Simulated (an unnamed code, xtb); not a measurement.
Relative energy of two structures of C3H8AlNO

Structure X is a singlet given by its coordinates and structure Y is a singlet given by its coordinates. Both are isolated molecules in the gas phase, relaxed with PBE0-D3(BJ)/def2-SVP.

X (Å):

```xyz
14

C    -1.5898    1.3080    1.9663
C     1.2253    0.8164   -2.0073
C     1.6471    1.3825   -0.8685
Al   -0.2172    0.3414    0.9929
N    -1.9985    1.1553    0.5082
O     1.0392    1.3432    0.3164
H    -1.9866    2.0330   -0.0082
H    -2.8954    0.6999    0.3521
H    -1.5339    2.3623    2.2632
H    -2.2941    0.7702    2.6133
H    -0.1428   -1.2347    0.8999
H     0.3007    0.2321   -2.0573
H     1.8144    0.9208   -2.9194
H     2.5809    1.9632   -0.8573
```

Close contacts (Å): C1–Al4 1.94, C1–N5 1.52, C2–C3 1.34, C3–O6 1.33, Al4–N5 2.02, Al4–O6 1.74, C1–H9 1.10, C1–H10 1.10, C2–H12 1.09, C2–H13 1.09, C3–H14 1.10, Al4–H11 1.58, N5–H7 1.02, N5–H8 1.02.

Y (Å):

```yaml
atoms:
  - { symbol: C, position_ang: [-1.0197, 0.4912, 1.7597] }
  - { symbol: C, position_ang: [1.0860, 0.6756, -0.7876] }
  - { symbol: C, position_ang: [0.7534, 2.0072, -1.3039] }
  - { symbol: Al, position_ang: [-0.6071, -0.1367, -0.0428] }
  - { symbol: N, position_ang: [-1.5571, 1.4387, 0.7140] }
  - { symbol: O, position_ang: [0.4873, 2.9812, -0.6223] }
  - { symbol: H, position_ang: [-0.9880, 2.2858, 0.5962] }
  - { symbol: H, position_ang: [-2.5404, 1.6874, 0.7901] }
  - { symbol: H, position_ang: [-0.3278, 0.9844, 2.4540] }
  - { symbol: H, position_ang: [-1.8464, 0.0260, 2.3110] }
  - { symbol: H, position_ang: [-1.4607, -1.2239, -0.8202] }
  - { symbol: H, position_ang: [1.7183, 0.7552, 0.1118] }
  - { symbol: H, position_ang: [1.5539, 0.0306, -1.5443] }
  - { symbol: H, position_ang: [0.6976, 2.0908, -2.4213] }
```

Close contacts (Å): C1–Al4 1.95, C1–N5 1.51, C2–C3 1.47, C2–Al4 2.02, C3–O6 1.22, Al4–N5 1.99, C1–H9 1.10, C1–H10 1.10, C2–H12 1.10, C2–H13 1.10, C3–H14 1.12, Al4–H11 1.59, N5–H7 1.03, N5–H8 1.02.

**Question.** Estimate E(Y) − E(X) at the level CCSD(T)/def2-SVP + ΔMP2/def2-TZVPP.

**Answer.** Calculated at CCSD(T)/def2-SVP + ΔMP2/def2-TZVPP: E(Y) − E(X) = +62.5 kJ/mol, so structure X lies lower.

Level by level:

```tsv
level	geometry	E(Y) − E(X) (kJ/mol)	departure from the last row (kJ/mol)	job, with rough time for the two
PBE0-D3(BJ)/def2-SVP	PBE0-D3(BJ)/def2-SVP	+44.1	−18.4	optimisation, 2.9 min
HF/def2-SVP	PBE0-D3(BJ)/def2-SVP	+75.4	+12.9	part of the CCSD(T) run
MP2/def2-SVP	PBE0-D3(BJ)/def2-SVP	+52.7	−9.8	part of the CCSD(T) run
CCSD(T)/def2-SVP	PBE0-D3(BJ)/def2-SVP	+56.0	−6.5	single point
CCSD(T)/def2-SVP + ΔMP2/def2-TZVPP	PBE0-D3(BJ)/def2-SVP	+62.5		single point, 29 s
```

The levels shown agree on the order. The largest departure from CCSD(T)/def2-SVP + ΔMP2/def2-TZVPP is that of PBE0-D3(BJ)/def2-SVP, 18.4 kJ/mol. Levels run at GFN2-xTB geometries aren't shown. The last row adds to CCSD(T) the change of the MP2 difference between the two basis sets, here +6.5 kJ/mol.

With thermal terms from frequencies at re-optimised GFN2-xTB minima (ideal gas, soft modes damped towards free rotors, one conformer each, 298.15 K, 1 atm): on the last row, ΔE + ΔZPE = +56.9, ΔH = +56.7, ΔG = +57.5 kJ/mol.

The correlated steps freeze 10 core orbitals. Run with the unnamed code, xtb 6.7.1; the last row on 2 threads of Intel(R) Xeon(R) 6975P-C (Granite Rapids) on a shared host.
